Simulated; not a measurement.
Trend from Rf+ to Hs+: ionisation energy by Delta-SCF between NIST ground configurations, and size. Method: non-relativistic Kohn-Sham, r2SCAN, spin-polarised, spherical densities, point nucleus; open shells are filled with parallel spins first (spin-orbit coupling, left out, can overturn this in heavy ions); meta-GGA in the generalised Kohn-Sham scheme; computed with a radial shooting solver on a logarithmic mesh with Libxc functionals.

\begin{tabular}{lrrrrrrrr}
species & configuration & IE (eV) & NIST (eV) & kind & -e(HOMO) (eV) & outermost & <r> outermost (bohr) & r at 0.001 e/bohr^3 (bohr) \\ \hline
Rf+ & [Rn] 5f14 6d1 7s2 & 16.883 & 14.35 & theory & 10.023 (7s) & 7s & 3.72 & 4.98 \\
Db+ & [Rn] 5f14 6d2 7s2 & 12.565 & 14 & theory & 10.298 (7s) & 7s & 3.63 & 4.90 \\
Sg+ & [Rn] 5f14 6d3 7s2 & 12.830 & 17.1 & semi-emp. & 10.530 (7s) & 7s & 3.55 & 4.82 \\
Bh+ & [Rn] 5f14 6d4 7s2 & 13.067 & 17.5 & semi-emp. & 10.734 (7s) & 7s & 3.48 & 4.75 \\
Hs+ & [Rn] 5f14 6d5 7s2 & 13.281 & 18.2 & semi-emp. & 10.917 (7s) & 7s & 3.42 & 4.69 \\
\end{tabular}

Reference values: NIST Atomic Spectra Database (exp. = measured, semi-emp. = semi-empirical, theory = theoretical value adopted there). Relativity is left out here, which matters for elements this heavy. Open shells are spherical and high-spin; term and fine-structure splittings are not resolved.

Run times: 10 timed runs behind this took 0.27 to 0.29 s of wall time each (median 0.29 s), on one thread (processor not recorded).
